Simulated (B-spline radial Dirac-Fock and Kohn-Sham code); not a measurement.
Characteristic X-ray lines: Hs³⁷⁺

System: the Hs³⁷⁺ ion, 1s2 2s2 2p6 3s2 3p6 3d10 4s2 4p6 4d10 4f14 5s2 5p6 5d3 (predicted ground configuration).

Input of the calculation (task.json; shells as n, l, electrons):

```json
{"items": [{
  "Z": 108,
  "q": 37,
  "cfg": [[1, 0, 2], [2, 0, 2], [2, 1, 6], [3, 0, 2], [3, 1, 6], [3, 2, 10], [4, 0, 2], [4, 1, 6], [4, 2, 10], [4, 3, 14], [5, 0, 2], [5, 1, 6], [5, 2, 3]],
  "A": 269,
  "rrms": 5.9666,
  "do": ["binding"]
}]}
```

Launch: `python xray_run.py task.json out`

Level of theory: relaxed Dirac-Fock hole states (ΔSCF) with Breit and QED corrections and a finite nucleus; a radial atomic solver. A line energy is the difference of two single-hole energies; the list is a selection of electric-dipole transitions between resolved j subshells. Correlation energy is missing from these numbers.

```csv
line,energy (eV),wavelength (Å)
K-O3,172835.9,0.071735
K-O2,172638.8,0.071817
Kβ2',171300.5,0.072378
Kβ2'',170693.2,0.072636
Kβ1,166353.1,0.074531
Kβ3,164241.8,0.075489
Kα1,148042.0,0.083749
Kα2,139323.5,0.088990
Lγ4,34569.4,0.35865
L1-O2,34372.4,0.36071
L2-O1,33203.5,0.37341
Lγ3,33034.1,0.37532
Lγ2,32426.8,0.38235
Lγ1,32338.0,0.38340
Lγ5,31136.0,0.39820
Lβ3,28086.7,0.44143
Lβ1,27770.8,0.44645
Lβ4,25975.4,0.47731
Lβ7,24485.0,0.50637
Lη,24428.7,0.50754
```
